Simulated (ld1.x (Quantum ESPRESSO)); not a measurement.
thorium PAW: all-electron and pseudo phase curves

```json
{
 "Element": "thorium",
 "Generator": "ld1.x (Quantum ESPRESSO) 7.5",
 "Type": "PAW",
 "Functional": "PBE",
 "Relativity": "fully relativistic",
 "Frozen core": "[Xe] 4f14 5d10",
 "Valence charge": "12",
 "Reference configuration": "5f1 6s2 6p6 6d1 7s2 7p0",
 "Partial waves": "6s (bound): rcut 2.95, rcutus 3.10 bohr; 7s (bound): rcut 2.95, rcutus 3.10 bohr; 6p (bound): rcut 2.45, rcutus 3.15 bohr; 7p (bound, empty): rcut 2.45, rcutus 3.15 bohr; 6d (bound): rcut 3.65, rcutus 4.40 bohr; 6d channel at 0.15 Ry: rcut 3.65, rcutus 4.40 bohr; 5f (bound): rcut 2.05, rcutus 2.35 bohr; 5f channel at 4.25 Ry: rcut 2.05, rcutus 2.35 bohr",
 "Local potential": "all-electron potential smoothed inside 2.15 bohr (lloc = -1)",
 "Core correction": "a·sin(br)/r model core, default radius (ld1.x builds one for every PAW set, though the input has nlcc=.false.)",
 "Augmentation charge": "PSQ, inside the norm-conserving radii"
}
```

Open shells are filled in proportion to 2j + 1 (rel_dist='average').

The phase is arctan(r·u′/u) with u = r·R(r), unwrapped; energies in Ry, scanned from -5 to 5 Ry. A pole is an energy at which the radial function vanishes at the test radius. The pseudo phase is shifted by a multiple of π to meet the all-electron one at the reference energy, and phase errors are pseudo minus all-electron; the curves can meet again beyond the range given. Levels narrower than the energy grid can be missing from the lists of poles.

Task: For each channel, where are the poles, and over which energies does the pseudopotential scatter like the atom?

Result:

```csv
channel,radius (bohr),reference energy (Ry),"poles, all-electron","poles, pseudo",unbroken range about the reference energy with phases within 0.05 rad,phase error 1 Ry above the reference energy (rad)
s,4.74,-0.30,"0.13, 2.82","0.13, 2.12, 4.01",below 0.9,-0.013
p1/2,4.74,-0.12,"-1.98, 0.61, 3.45","-1.98, 0.58, 2.98",-2.9 to 1.2,-0.018
p3/2,4.74,-0.08,"-1.42, 0.89, 3.91","-1.42, 0.86, 3.27",below 1.5,-0.007
d3/2,4.74,-0.19,"-0.04, 1.95","-4.25, -0.04, 0.87",-4.1 to 0.4,-1.412
d5/2,4.74,-0.16,"0.02, 2.03","0.02, 0.68, 3.08",below 0.5,-2.202
f5/2,4.74,-0.11,"-0.09, 1.45, 3.91","-0.09, 1.44, 3.91",below 2.4,-0.005
f7/2,4.74,-0.07,"-0.04, 1.47, 3.94","-0.04, 1.47, 3.94",below 2.5,-0.003
```

The ghost test of this file was not conclusive.

Phases in the f7/2 channel:

```csv
E (Ry),all-electron,pseudo
-5.00,1.478,1.478
-4.48,1.473,1.473
-3.96,1.467,1.467
-3.44,1.460,1.460
-2.92,1.451,1.451
-2.40,1.440,1.440
-1.88,1.425,1.425
-1.36,1.402,1.402
-0.84,1.364,1.364
-0.32,1.270,1.270
0.20,-1.958,-1.959
0.72,-3.815,-3.824
1.24,-4.630,-4.632
1.76,-4.793,-4.795
2.28,-5.061,-5.074
2.80,-7.443,-7.456
3.32,-7.760,-7.761
3.84,-7.842,-7.842
4.36,-7.900,-7.900
4.88,-7.982,-7.983
```

Run time: the calculation behind this took 2.6 s (wall time) on one thread (processor not recorded).
